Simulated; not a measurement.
## Cost against result

Saddle point of C2H11NSi, closed shell (CH₆Si ([CH3][SiH3]) + CH₅N ([CH3][NH2]) → CH₇NSi ([CH3][NH][SiH3]) + CH₄; bonds formed: Si1–N7, C2–H6; bonds broken: Si1–C2, H6–N7), PBE0-D4/def2-TZVP structure:

Si1  (-1.223, -0.429, -0.050)
C2  (0.698, -1.539, 0.822)
H3  (-2.276, 0.439, -0.721)
H4  (-1.541, -1.759, -0.623)
H5  (-1.490, -0.132, 1.377)
H6  (0.743, -0.375, -0.226)
N7  (0.212, 0.473, -0.832)
C8  (0.449, 1.838, -0.369)
H9  (-0.005, -2.197, 1.339)
H10  (1.315, -1.075, 1.603)
H11  (1.349, -2.199, 0.231)
H12  (0.231, 0.400, -1.844)
H13  (1.341, 2.258, -0.836)
H14  (0.605, 1.814, 0.712)
H15  (-0.406, 2.483, -0.582)
(Å)

Barriers are electronic and count from the start structure reached by relaxing down the imaginary mode.

Basis: as named in each row; cores frozen in the correlated methods. B3LYP uses VWN-RPA correlation. Extrapolation: Hartree–Fock as exp(−7.88 √X), correlation as X^−2.97.

Times are rough, for one single point on 8 threads of a shared host (Arm Neoverse V2).

The estimate by CCSD(T) at an estimated basis limit (MP2 extrapolated from triple and quadruple zeta, plus CCSD(T) − MP2 in triple zeta) is 212.0 kJ/mol.

```
      method       basis  time (s)  barrier (kJ/mol)  method less estimate
          HF      STO-3G   under 1             373.8                 161.8
      PBE-D4      STO-3G   under 1             201.6                 -10.3
       SPW92    def2-SVP   under 1             147.9                 -64.1
    B3LYP-D4       6-31G   under 1             215.4                   3.5
      PBE-D4    def2-SVP   under 1             181.2                 -30.8
     PBE0-D4    def2-SVP   under 1             198.3                 -13.7
       SPW92  def2-TZVPP   under 1             151.2                 -60.7
      PBE-D4  def2-TZVPP         1             182.3                 -29.7
     BLYP-D4  def2-TZVPP         1             198.4                 -13.5
    B3LYP-D4  def2-TZVPP         1             210.0                  -1.9
    BHLYP-D4  def2-TZVPP         1             228.8                  16.8
     PBE0-D4  def2-TZVPP         2             197.3                 -14.7
CAM-B3LYP-D4  def2-TZVPP         2             215.2                   3.2
     wB97M-V    def2-SVP         2             208.2                  -3.7
   r2SCAN-D4  def2-TZVPP         2             194.8                 -17.2
  r2SCAN0-D4  def2-TZVPP         2             204.6                  -7.4
     CCSD(T)    def2-SVP         3             231.9                  19.9
    PBE-QIDH  def2-TZVPP         3             207.3                  -4.7
      B2PLYP  def2-TZVPP         3             215.9                   3.9
  RPA on PBE  def2-TZVPP         3             214.8                   2.8
     wB97X-V  def2-TZVPP         4             215.3                   3.4
     wB97M-V  def2-TZVPP         4             209.8                  -2.2
      B97M-V  def2-TZVPP         5             213.8                   1.9
         MP2  def2-QZVPP        15             204.1                  -7.9
     CCSD(T)  def2-TZVPP        99             213.9                   1.9
```

All methods are single points on the PBE0-D4 structures.

The T1 diagnostic stays at or below 0.011.

Labels in which every atom is bracketed show which atoms are joined, not bond orders.
